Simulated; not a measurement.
Values are calculated unless marked as measured or tabulated.
Species: the bismuth ion Bi4+. Configuration: [Xe] 4f14 5d10 7s1 (not the ground configuration). Code: a radial shooting solver on a logarithmic mesh with Libxc functionals. Model: scalar-relativistic Kohn-Sham, RPBE, spin-unpolarised, spherical densities, finite nucleus; Fermi nuclear charge, rms radius 5.5211 fm.

Unscreened Slater integrals over Kohn-Sham orbitals (eV). Empty in this configuration: 6s.

F0(7s,7s): 6.4151
F0(7s,5d): 8.2773
G2(7s,5d): 0.52576
F0(7s,5p): 8.4407
G1(7s,5p): 0.30749
F0(7s,4f): 8.7746
G3(7s,4f): 0.15246
F0(7s,6s): 7.7777
G0(7s,6s): 0.49735
F0(5d,5d): 20.543
F2(5d,5d): 10.864
F4(5d,5d): 7.3065
F0(5d,5p): 22.692
F2(5d,5p): 11.626
G1(5d,5p): 14.250
G3(5d,5p): 8.9097
F0(5d,4f): 26.272
F2(5d,4f): 6.5299
F4(5d,4f): 3.0873
G1(5d,4f): 1.9651
G3(5d,4f): 1.9586
G5(5d,4f): 1.6003
F0(5d,6s): 14.865
G2(5d,6s): 3.1220
F0(5p,5p): 25.873
F2(5p,5p): 13.987
F0(5p,4f): 31.908
F2(5p,4f): 9.8583
G2(5p,4f): 3.4111
G4(5p,4f): 2.9884
F0(5p,6s): 15.480
G1(5p,6s): 1.3430
F0(4f,4f): 56.269
F2(4f,4f): 28.387
F4(4f,4f): 18.179
F6(4f,4f): 13.190
F0(4f,6s): 16.671
G3(4f,6s): 0.55727
F0(6s,6s): 12.728

Run time: the run behind this took 0.16 s (wall time) on one thread (processor not recorded).
